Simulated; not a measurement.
Question: The mean radii <r> (bohr) of the occupied orbitals of an atom or ion are listed with their occupations. All-electron calculation, scalar-relativistic Kohn-Sham, PBEsol, spin-polarised, spherical densities, finite nucleus; Fermi nuclear charge, rms radius of each element as measured or else 0.836 A^(1/3) + 0.57 fm. Program: a radial shooting solver on a logarithmic mesh with Libxc functionals.

| orbital | occ. | <r> |
|---|---|---|
| 1s | 2 | 0.01143 |
| 2s | 2 | 0.04792 |
| 2p | 6 | 0.04634 |
| 3s | 2 | 0.1241 |
| 3p | 6 | 0.1312 |
| 3d | 10 | 0.1202 |
| 4s | 2 | 0.2659 |
| 4p | 6 | 0.2918 |
| 4d | 10 | 0.3013 |
| 4f | 14 | 0.2897 |
| 5s | 2 | 0.5352 |
| 5p | 6 | 0.6103 |
| 5d | 10 | 0.7020 |
| 6s | 2 | 1.171 |
| 6p | 6 | 1.483 |
| 5f | 14 | 0.9819 |

Name the element and its charge. Open shells, if any, are filled with parallel spins first.

Answer: Z = 103, lawrencium, charge +3: Lr3+ in [Rn] 5f14. The 1s radius gives Z: for a bare nucleus <r> = (2 gamma + 1)/(2Z) with gamma = sqrt(1 - (Z/c)^2), 0.01126 bohr for Z = 103, and screening makes it slightly larger (0.01143 here). The occupations add up to 100, and the charge is Z minus that.

The run behind this took 0.37 s (wall time) on one thread (processor not recorded).
